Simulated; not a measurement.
Results of a calculation; reference values are marked as such.
Cs3+, configuration [Kr] 4d10 5s1 5p4 5d1 (not the ground configuration).

Level of theory: scalar-relativistic Kohn-Sham, exchange-only LDA, spin-polarised, spherical densities, finite nucleus; open shells are filled with parallel spins first (spin-orbit coupling, left out, can overturn this in heavy ions); Fermi nuclear charge, rms radius 4.8041 fm (a radial shooting solver on a logarithmic mesh with Libxc functionals).

Energy parts (eV):
| part | energy |
|---|---|
| total | -211487.36 |
| kinetic | 222863.19 |
| electron-nucleus | -510482.93 |
| Hartree | 81021.23 |
| exchange | -4888.85 |

Orbitals (lengths in bohr, moments of r in powers of bohr; r(90%) holds 90 % of the orbital's charge):
| orbital | occ. | eigenvalue (eV) | <1/r> | r(90%) |
|---|---|---|---|---|
| 1s up | 1 | -35789.78 | 59.34 | 0.0470 |
| 1s down | 1 | -35789.57 | 59.34 | 0.0470 |
| 2s up | 1 | -5641.829 | 13.63 | 0.173 |
| 2s down | 1 | -5641.669 | 13.63 | 0.173 |
| 2p up | 3 | -5067.315 | 13.00 | 0.160 |
| 2p down | 3 | -5067.131 | 13.00 | 0.160 |
| 3s up | 1 | -1197.718 | 4.909 | 0.440 |
| 3s down | 1 | -1197.499 | 4.909 | 0.440 |
| 3p up | 3 | -1012.770 | 4.663 | 0.446 |
| 3p down | 3 | -1012.538 | 4.664 | 0.446 |
| 3d up | 5 | -740.3851 | 4.421 | 0.429 |
| 3d down | 5 | -740.1595 | 4.421 | 0.429 |
| 4s up | 1 | -251.6106 | 2.021 | 1.00 |
| 4s down | 1 | -251.1014 | 2.022 | 0.999 |
| 4p up | 3 | -192.3762 | 1.858 | 1.08 |
| 4p down | 3 | -191.7973 | 1.860 | 1.08 |
| 4d up | 5 | -106.0997 | 1.587 | 1.26 |
| 4d down | 5 | -105.2390 | 1.596 | 1.25 |
| 5s up | 1 | -56.7801 | 0.7960 | 2.36 |
| 5s down | 0 | -52.9225 | 0.8048 | 2.36 |
| 5p up | 3 | -42.0049 | 0.6910 | 2.72 |
| 5p down | 1 | -37.9987 | 0.6909 | 2.75 |
| 5d up | 1 | -22.9745 | 0.5091 | 3.70 |
| 4f up | 0 | -20.9828 | 0.9107 | 2.59 |
| 6s up | 0 | -19.8617 | 0.3670 | 4.98 |
| 5d down | 0 | -19.5409 | 0.4827 | 3.94 |
| 4f down | 0 | -18.5233 | 0.9577 | 2.49 |
| 6s down | 0 | -17.8336 | 0.3481 | 5.23 |
| 6p up | 0 | -15.5828 | 0.3178 | 5.78 |
| 6p down | 0 | -13.9713 | 0.2982 | 6.15 |
| 6d up | 0 | -9.9938 | 0.2387 | 7.84 |
| 6d down | 0 | -9.0237 | 0.2196 | 8.55 |

The highest occupied level is 5d up at -22.974 eV. The configuration is held as typed, so some empty levels lie below it. Summed over all electrons, <r^2> = 41.00 bohr^2, which gives a Langevin (diamagnetic) susceptibility term of -32.5 x 10^-6 cm^3/mol. The spin density at the nucleus is 122.8 e/bohr^3 (1s 0.0, 2s 0.1, 3s -0.1, 4s -0.5, 5s 123.3). The electron density at the nucleus is 3.051e+05 e/bohr^3 (large components only). The density falls to 0.001 e/bohr^3 at r = 3.88 bohr. Spin moment in Bohr magnetons: 4.

Cost: the calculation behind this took 0.31 s of wall time on one thread (processor not recorded).
